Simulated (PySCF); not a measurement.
**Ionisation energy along the 7-electron series**

Calculated with PySCF 2.14 and a two-component X2C-1e Hamiltonian (Gaussian nucleus, no Breit or QED terms), each ion in its own even-tempered basis scaled to its charge; GMP2 freezes nothing and drops the highest virtual spinors. Values in eV. NIST values: (m) measured, (s) semi-empirical, (t) theoretical.

```
   ion  configuration  GHF (spin-free)  GMP2 (spin-free)  GHF (screened spin-orbit)  GMP2 (screened spin-orbit)             NIST
 Db⁹⁸⁺   [He] 2s2 2p3          37365.8           37366.6                    35371.1                     35372.1  35300 ± 500 (t)
 Sg⁹⁹⁺   [He] 2s2 2p3          38178.9           38179.7                    36100.8                     36101.8  36100 ± 500 (t)
Bh¹⁰⁰⁺   [He] 2s2 2p3          39003.0           39003.8                    36838.6                     36839.6  36800 ± 500 (t)
```

Between Z = 105 and Z = 107 the GMP2 (screened spin-orbit) value grows as Z to the power 2.15.
